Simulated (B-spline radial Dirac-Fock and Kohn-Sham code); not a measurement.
## Internal conversion coefficients of Es at 100 keV

Z = 99 (einsteinium), transition energy 100 keV. These are calculated numbers from a radial B-spline solver; the model is a Dirac-Hartree-Slater potential of the neutral atom with a Latter tail (no hole, which puts coefficients of high multipoles low close above an edge), finite nucleus with surface currents. The K shell is not open to conversion at this energy. Subshells that would emit electrons below 1 keV are left out.

```
subshell  electron energy (keV)        E1    E3    E4      E5      M5
      L1                  73.18    0.0485  13.2   149    1340   26300
      L2                  73.99    0.0372   266  3420   34700    4800
      L3                  79.59    0.0295   131  1620   16100  291000
      M1                  93.05    0.0116  5.03  67.7     743   15500
      M2                  93.43   0.00854  84.8  1300   16000    2670
      M3                  94.75   0.00730  41.3   553    6010  139000
      M4                  95.37  0.000721  2.27   255    9800    3780
      M5                  95.63  0.000766  3.46   227    6980   29400
   total                            0.155   600  8570  108000  593000
```

Task: For a pure E3 transition, what fraction of decays emits a photon?

Result: 1/(1 + α) = 0.00166 with the total α = 600; the total includes the outer subshells that are not listed.
